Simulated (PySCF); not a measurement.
Several orderings of computed values.

Species are written as SMILES; each is one conformer at its optimised geometry, gas phase, non-relativistic unless stated. Electronic properties by PySCF.

Dipoles, sizes and rotational constants follow the conformer. The torsions of the flexible species, by atom-mapped SMILES:
- `[O:1]=[C:2]([OH:3])[C:4]([F:5])([F:6])[F:7]`: O1–C2–C4–F5 0°, H–O3–C2–O1 0°
- `[CH3:1][C:2]#[C:3][SiH2:4][CH:5]=[O:6]`: C3–Si4–C5–O6 128°
- `[CH3:1][C:2]([CH3:3])([CH3:4])[C:5](=[O:6])[F:7]`: C1–C2–C5–O6 0°
- `[O:1]=[CH:2][c:3]1[cH:4][cH:5][c:6]([SH:7])[cH:8][cH:9]1`: O1–C2–C3–C4 180°, H–S7–C6–C5 180°
- `[CH3:1]/[CH:2]=[C:3](/[CH2:4][F:5])[O:6][CH3:7]`: C2–C3–C4–F5 -106°, C2–C3–O6–C7 158°
- `[CH3:1][CH2:2][CH2:3][C@@H:4]1[O:5][C@H:6]1[F:7]`: C1–C2–C3–C4 -66°, C2–C3–C4–O5 164°
- `[NH2:1][CH2:2][CH2:3][CH:4]=[S:5]`: N1–C2–C3–C4 68°, C2–C3–C4–S5 99°, H–N1–C2–C3 56°, H–N1–C2–C3 -66°
- `[CH2:1]=[CH:2]/[CH:3]=[CH:4]/[CH2:5][C:6]#[N:7]`: C1–C2–C3–C4 180°, C3–C4–C5–C6 119°
- `[CH3:1][C@@H:2]([F:3])[C@H:4]1[O:5][C@@H:6]1[CH3:7]`: C1–C2–C4–O5 83°
- `[CH2:1]=[CH:2][c:3]1[p:4][cH:5][o:6][c:7]1[S:8][CH3:9]`: C1–C2–C3–P4 0°, O6–C7–S8–C9 0°
- `[CH2:1]=[CH:2][CH2:3][C@:4]1([F:5])[CH2:6][S:7]1`: C1–C2–C3–C4 118°, C2–C3–C4–F5 70°

(1) Rank by smallest rotational constant, highest first (GFN2-xTB).
A. `CC#C[SiH2]C=O`
B. `O=CC1=CC=C(S)C=C1`
C. `CCC[C@@H]1O[C@H]1F`
D. `NCCC=S`
E. `C/C=C(/CF)OC`
F. `C#CC1CC(=N)C1`
G. `CC(C)(C)C(=O)F`
H. `O=C(O)C(F)(F)F`

(2) Rank by electronic spatial extent ⟨r²⟩ about the centre of nuclear charge, highest first (PBE0/def2-SVPD at GFN2-xTB geometries).
A. `C#CC1CC(=N)C1`
B. `C/C=C(/CF)OC`
C. `CCC[C@@H]1O[C@H]1F`
D. `C=C/C=C/CC#N`
E. `CC#C[SiH2]C=O`

(3) Rank by HOMO energy, lowest first (PBE0/def2-SVPD at GFN2-xTB geometries).
A. `C#CC1CC(=N)C1`
B. `CC(C)(C)C(=O)F`
C. `O=Cc1ccc(S)cc1`
D. `C=C/C=C/CC#N`
E. `C=CC1=C(SC)OC=P1`
F. `C[C@@H](F)[C@H]1O[C@@H]1C`
G. `CCC[C@@H]1O[C@H]1F`

(4) Rank by lowest triplet excitation (Tamm–Dancoff), highest first (TDA PBE0/def2-SVPD at GFN2-xTB geometries).
A. `C=CC[C@]1(F)CS1`
B. `CC#C[SiH2]C=O`
C. `C[C@@H](F)[C@H]1O[C@@H]1C`
D. `C/C=C(/CF)OC`
E. `O=Cc1ccc(S)cc1`
F. `CC(C)(C(=O)F)C`
G. `CCC[C@@H]1O[C@H]1F`

(5) Give the two extremes of that set in kJ/mol.

(6) Rank by lowest singlet excitation, highest first (TDDFT PBE0/def2-SVPD at GFN2-xTB geometries).
A. `c1cc(C=O)ccc1S`
B. `C#CC1CC(=N)C1`
C. `NCCC=S`
D. `C/C=C(/CF)OC`
E. `C=CC[C@]1(F)CS1`
F. `C=C/C=C/CC#N`
G. `C=CC1=C(SC)OC=P1`

(7) Rank by dipole moment, highest first (PBE0/def2-SVPD at GFN2-xTB geometries).
A. `C([SiH2]C=O)#CC`
B. `C/C=C(/CF)OC`
C. `C[C@@H](F)[C@H]1O[C@@H]1C`
D. `C=Cc1pcoc1SC`
E. `CC(C)(C)C(=O)F`

## Answers

(1) H (2.052 GHz), G (1.992 GHz), D (1.730 GHz), F (1.513 GHz), E (1.381 GHz), C (1.328 GHz), A (1.015 GHz), B (0.619 GHz).

(2) D (1160 bohr²), E (1116 bohr²), C (898 bohr²), B (888 bohr²), A (811 bohr²).

(3) B (-8.82 eV), G (-8.45 eV), F (-8.09 eV), A (-7.30 eV), D (-7.16 eV), C (-6.90 eV), E (-5.98 eV).

(4) G (7.90 eV), C (7.62 eV), F (5.37 eV), A (4.40 eV), D (3.94 eV), E (3.13 eV), B (2.51 eV).

(5) `CC#C[SiH2]C=O`: 242 kJ/mol; `CCC[C@@H]1O[C@H]1F`: 762 kJ/mol.

(6) D (6.03 eV), F (5.78 eV), B (5.07 eV), E (4.92 eV), G (4.04 eV), A (3.73 eV), C (2.39 eV).

(7) A (3.65 D), E (3.19 D), D (2.33 D), B (1.03 D), C (0.47 D).

Timing: 12 timed runs behind this (inputs of 8 to 16 atoms) took 15 s to 3.4 min of wall time each (median 31 s), on one thread of various Arm Neoverse and Intel Xeon processors (where recorded). Some hosts were shared with other jobs, which can slow a run.
